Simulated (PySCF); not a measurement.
Al(F)(Me)2(NH3) (C2H9AlFN), SMILES N.[F][Al]([CH3])[CH3] (of its parts, which are bonded in the computed structure), neutral, multiplicity 1.

Coordinates come from a PBE0-D3(BJ)/def2-SVP optimisation. The structure was generated by enumeration; whether it is a known compound was not checked.

Two levels are set side by side: TDDFT-PBE/def2-SVPD (PySCF) and TDDFT-PBE0/def2-SVPD (PySCF). Vertical, same geometry. The lowest singlet is HOMO→LUMO 100 % with PBE and HOMO→LUMO 99 % with the other functional; states are paired by order. Differences are taken from unrounded values.

| quantity | TDDFT-PBE0 |
|---|---|
| lowest singlet excitation (eV) | 5.61 |
| lowest triplet excitation (TDA) (eV) | 5.51 |
| first bright state (f over 0.05) (eV) | 6.77 |
| its oscillator strength | 0.06 |

Question: What does TDDFT-PBE give, and how far is it from TDDFT-PBE0? (The exact figures need the calculation; the answer reports its results.)

Answer: 
```
quantity                               TDDFT-PBE  TDDFT-PBE minus TDDFT-PBE0
-------------------------------------  ---------  --------------------------
lowest singlet excitation (eV)              4.60                       -1.01
lowest triplet excitation (TDA) (eV)        4.53                       -0.98
first bright state (f over 0.05) (eV)       6.15                       -0.62
its oscillator strength                     0.06                        0.01
```

A lower first singlet is the usual sign of a functional without exact exchange. Differences between two approximate levels are no errors against the true value.

Rough cost on one machine, each run with all the roots and properties that it gave: TDDFT-PBE0 against TDDFT-PBE about 4 times.
